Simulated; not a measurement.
Hs2+, configuration [Rn] 5f14 6d5 7s1 (the NIST ground configuration).

All-electron calculation, non-relativistic Kohn-Sham, exchange-only PBE, spin-polarised, spherical densities, point nucleus; open shells are filled with parallel spins first (spin-orbit coupling, left out, can overturn this in heavy ions); relativity is left out, which matters for an element this heavy. Program: a radial shooting solver on a logarithmic mesh with Libxc functionals.

Energy parts (eV):
| part | energy |
|---|---|
| total | -1021824.08 |
| kinetic | 1021824.08 |
| electron-nucleus | -2421761.48 |
| Hartree | 393325.02 |
| exchange | -15211.69 |

Orbitals (lengths in bohr, moments of r in powers of bohr; r(90%) holds 90 % of the orbital's charge):
| orbital | occ. | eigenvalue (eV) | r(90%) | <1/r> | <r> | <r^4> |
|---|---|---|---|---|---|---|
| 1s up | 1 | -140170.1 | 0.0248 | 107.4 | 0.01399 | 1.716e-07 |
| 1s down | 1 | -140170.1 | 0.0248 | 107.4 | 0.01399 | 1.716e-07 |
| 2s up | 1 | -25131.79 | 0.0890 | 25.65 | 0.05819 | 0.00002616 |
| 2s down | 1 | -25131.59 | 0.0890 | 25.65 | 0.05819 | 0.00002616 |
| 2p up | 3 | -24445.82 | 0.0788 | 25.71 | 0.04898 | 0.00001607 |
| 2p down | 3 | -24445.67 | 0.0788 | 25.71 | 0.04898 | 0.00001607 |
| 3s up | 1 | -6693.297 | 0.208 | 10.25 | 0.1431 | 0.0008005 |
| 3s down | 1 | -6693.225 | 0.208 | 10.25 | 0.1431 | 0.0008005 |
| 3p up | 3 | -6345.466 | 0.201 | 10.22 | 0.1352 | 0.0006832 |
| 3p down | 3 | -6345.399 | 0.201 | 10.22 | 0.1352 | 0.0006831 |
| 3d up | 5 | -5695.228 | 0.179 | 10.19 | 0.1164 | 0.0004215 |
| 3d down | 5 | -5695.113 | 0.179 | 10.19 | 0.1164 | 0.0004215 |
| 4s up | 1 | -1854.086 | 0.421 | 4.791 | 0.2970 | 0.01378 |
| 4s down | 1 | -1853.970 | 0.421 | 4.791 | 0.2970 | 0.01378 |
| 4p up | 3 | -1684.389 | 0.421 | 4.725 | 0.2942 | 0.01370 |
| 4p down | 3 | -1684.263 | 0.421 | 4.725 | 0.2941 | 0.01370 |
| 4d up | 5 | -1365.588 | 0.419 | 4.598 | 0.2857 | 0.01311 |
| 4d down | 5 | -1365.434 | 0.419 | 4.598 | 0.2857 | 0.01311 |
| 4f up | 7 | -916.9388 | 0.401 | 4.413 | 0.2646 | 0.01087 |
| 4f down | 7 | -916.7940 | 0.401 | 4.413 | 0.2646 | 0.01087 |
| 5s up | 1 | -446.0203 | 0.823 | 2.338 | 0.5868 | 0.2044 |
| 5s down | 1 | -445.7390 | 0.823 | 2.337 | 0.5868 | 0.2043 |
| 5p up | 3 | -373.3349 | 0.852 | 2.254 | 0.6026 | 0.2330 |
| 5p down | 3 | -373.0544 | 0.852 | 2.253 | 0.6026 | 0.2326 |
| 5d up | 5 | -242.0549 | 0.925 | 2.070 | 0.6421 | 0.3200 |
| 5d down | 5 | -241.7420 | 0.924 | 2.071 | 0.6417 | 0.3182 |
| 5f up | 7 | -77.7088 | 1.16 | 1.696 | 0.7644 | 0.7989 |
| 5f down | 7 | -77.0855 | 1.15 | 1.704 | 0.7594 | 0.7644 |
| 6s up | 1 | -81.9629 | 1.80 | 1.020 | 1.271 | 4.591 |
| 6s down | 1 | -79.0673 | 1.78 | 1.033 | 1.258 | 4.405 |
| 6p up | 3 | -59.6009 | 1.99 | 0.9236 | 1.392 | 6.869 |
| 6p down | 3 | -56.2500 | 1.97 | 0.9379 | 1.376 | 6.597 |
| 6d up | 5 | -25.8891 | 2.72 | 0.6935 | 1.831 | 23.66 |
| 6d down | 0 | -21.8423 | 2.75 | 0.6978 | 1.834 | 24.75 |
| 7s up | 1 | -18.5606 | 4.35 | 0.4084 | 3.055 | 154.5 |

The highest occupied level is 7s up at -18.561 eV. The configuration is held as typed, so some empty levels lie below it. The spin density at the nucleus is 20.26 e/bohr^3 (1s 0.00, 2s -0.15, 3s -0.21, 4s -0.01, 5s 0.51, 6s -6.48, 7s 26.59). Virial ratio -V/T = 2.00000. The electron density at the nucleus is 9.141e+05 e/bohr^3.

Timing: the run behind this took 0.52 s on one thread (processor not recorded).
